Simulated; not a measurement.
Results of a calculation; reference values are marked as such.
The potassium ion K+, 18 electrons, occupied as [Ar] (the NIST ground configuration).

Level of theory: scalar-relativistic Kohn-Sham, PBEsol, spin-unpolarised, spherical densities, finite nucleus; Fermi nuclear charge, rms radius 3.4349 fm (a radial shooting solver on a logarithmic mesh with Libxc functionals).

Energy parts (hartree):
total: -601.12880
kinetic: 604.64634
electron-nucleus: -1427.49414
Hartree: 254.14652
exchange-correlation: -32.42752

Orbitals (lengths in bohr, moments of r in powers of bohr):
| orbital | occ. | eigenvalue (hartree) | <r^2> |
|---|---|---|---|
| 1s | 2 | -129.4802 | 0.008853 |
| 2s | 2 | -13.19226 | 0.1786 |
| 2p | 6 | -10.51104 | 0.1527 |
| 3s | 2 | -1.51914 | 1.861 |
| 3p | 6 | -0.91247 | 2.413 |

The highest occupied level is 3p at -24.830 eV. The electron density at the nucleus is 5197 e/bohr^3 (large components only).

Time and hardware: the calculation behind this took 0.09 s of wall time on one thread (processor not recorded).
